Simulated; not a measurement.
A made-up structure of C$_{2}$H$_{2}$BO (charge -1), closed shell:

O1  (-1.948, -1.152, 1.159)
B2  (-0.852, -0.504, 0.507)
C3  (0.722, 0.239, 0.447)
C4  (-0.021, 0.176, -0.865)
H5  (1.827, 0.686, 0.749)
H6  (0.271, 0.554, -1.998)
(Å)

It is relaxed with PBE-D4/def2-SVPD and then PBE0-D4/def2-TZVPD. Atoms count as bonded within 1.22 times the sum of their covalent radii (H–H: 0.88 Å). The end point is not checked to be a true minimum.

Question: Does its bonding change? (Judge from chemistry; the calculation decides.)

Answer: By the calculation: No: no bond forms or breaks.

Where it ends: The first stage lowers the energy by 1.64 eV in 4 steps. It ends as C₂H₂BO ([O][B]1[CH][CH]1), total charge -1:
```
atom    x (Å)    y (Å)    z (Å)
  O1  -1.7393  -1.0284   1.0347
  B2  -0.7606  -0.4497   0.4525
  C3   0.6449   0.2133   0.3993
  C4  -0.0186   0.1570  -0.7719
  H5   1.6317   0.6129   0.6694
  H6   0.2420   0.4950  -1.7840
```

Labels in which every atom is bracketed show which atoms are joined, not bond orders.

For scale, one of the runs: PBE0-D4/def2-TZVPD relaxation, 169 basis functions, launched by `dft run in.yaml --threads 2 --pin off --events-out ev --progress --plain --max-ram 4352MiB`. Hardware: 2 CPU threads of an Arm Neoverse V2, shared host. Wall time about 15 s.
